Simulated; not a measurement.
Compare A (`OCCO[SiH3]`) with its isomer B (`C[SiH2]C(O)O`).

Calculated with an electronic-structure code (gas phase, PBE0-D4/def2-TZVP geometries, no zero-point term in ΔE). CCSD(T)/CBS adds triple-zeta CCSD(T) − MP2 to the extrapolated MP2 energy (def2 sets, frozen cores). DFT in def2-TZVPP. B3LYP here is the variant with VWN-RPA as its local correlation; programs differ in this. One conformer a species, not always the lowest.

Problem. Which isomer does CCSD(T)/CBS put lower? Give the gap. (An estimate is asked.)

Solution. The program gave: A, by 48.6 kJ/mol.

Problem. Give E(B) − E(A) in kJ/mol with CCSD/def2-TZVPP, B3LYP, PBE0-D4, r2SCAN-D4, PBE-D4, MP2/def2-TZVPP, ωB97M-V. (Estimate.)

Solution. The program gave: CCSD/def2-TZVPP 54.0, B3LYP 50.1, PBE0-D4 38.0, r2SCAN-D4 41.0, PBE-D4 30.3, MP2/def2-TZVPP 50.8, ωB97M-V 43.7. None reverses the order clearly.

Largest T1 diagnostic: 0.011.

From PBE to PBE0 (25 % exact exchange), in def2-TZVPP and without D4, E(B) − E(A) moves by +7.6 kJ/mol. In def2-TZVPP, CCSD(T) changes the Hartree–Fock value by −25.4 kJ/mol (the triples alone add −3.7 kJ/mol) and MP2 changes it by −24.9 kJ/mol.

Wall times of runs on species here (13 atoms): PBE-D4/def2-TZVPP single point (2 runs), 1.9 to 2.8 s each; CCSD(T)/def2-TZVPP single point (2 runs), 2 to 4.6 min each. They ran on 4 threads of Arm Neoverse V1 or Intel Xeon Platinum 8488C. The hosts were shared, so the times are rough. The program was a development build.
